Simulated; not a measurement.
Reactions of CH$_{4}$O$_{2}$SSi, SMILES `O=C[SiH](O)S`.

Isolated molecules relaxed with PBE0-D4/def2-TZVP; ΔE leaves out vibrations. CCSD(T)/CBS adds triple-zeta CCSD(T) − MP2 to the extrapolated MP2 energy (def2 sets, frozen cores). This one scheme is used for every species, atoms too. DFT in def2-TZVPP. B3LYP here is the variant with VWN-RPA as its local correlation; programs differ in this. No spin–orbit coupling; open shells (•) take unrestricted orbitals. Spin–orbit coupling would lower the free atoms: a little for C, O, S, Si. Each species was taken in one conformer, which may not be the lowest.

```
                                                                     reaction  B3LYP-D4 (kJ/mol)  CCSD(T)/CBS(def2) (kJ/mol)
        `O=C[SiH](O)S` + `N[SiH2][SiH2]F` → `N[SiH](O)S` + `O=C[SiH2][SiH2]F`                -18                         -20
                                  `O=C[SiH](O)S` + CH₄ → `C[SiH](S)C=O` + H₂O                106                         100
                                 `O=C[SiH](O)S` → C• + 4 H• + 2 O• + S• + Si•               3355                        3379
                                              `O=C[SiH](O)S` → `O[Si]1(S)CO1`                -30                         -42
        `O=C[SiH](O)S` + `C[NH][AlH][OH]` → `O=C[SiH](O)O` + `C[NH][AlH][SH]`                -19                         -22
`O=C[SiH](O)S` + `O[SiH2]C[SiH](O)Cl` → `O[SiH2][SiH](O)S` + `O=CC[SiH](O)Cl`                 30                          36
                               `O=C[SiH](O)S` + CH₃OH → `O=C[SiH](O)CO` + H₂S                 76                          78
                                  `O=C[SiH](O)S` + H₂O → `O=C[SiH](O)O` + H₂S                -42                         -40
                                  `O=C[SiH](O)S` + NH₃ → `N[SiH](O)S` + `C=O`                -72                         -74
                                            `O=C[SiH](O)S` → `C=O` + `O[Si]S`                123                         134
```

Largest T1 diagnostic: 0.015, for `C=O`.

Wall times of runs on species here (3 to 13 atoms): PBE0-D4/def2-TZVPP single point (20 runs), 0.2 to 9.5 s each on 2 to 4 threads, plus one NVIDIA H100 GPU for one of the runs; CCSD(T)/def2-TZVPP single point (20 runs), 0.3 s to 6.7 min each on 2 to 4 threads, plus one NVIDIA H100 GPU for one of the runs. They ran on various AMD EPYC, Arm Neoverse and Intel Xeon processors (where recorded). Some hosts and some GPUs were shared with other jobs. The program was a development build.
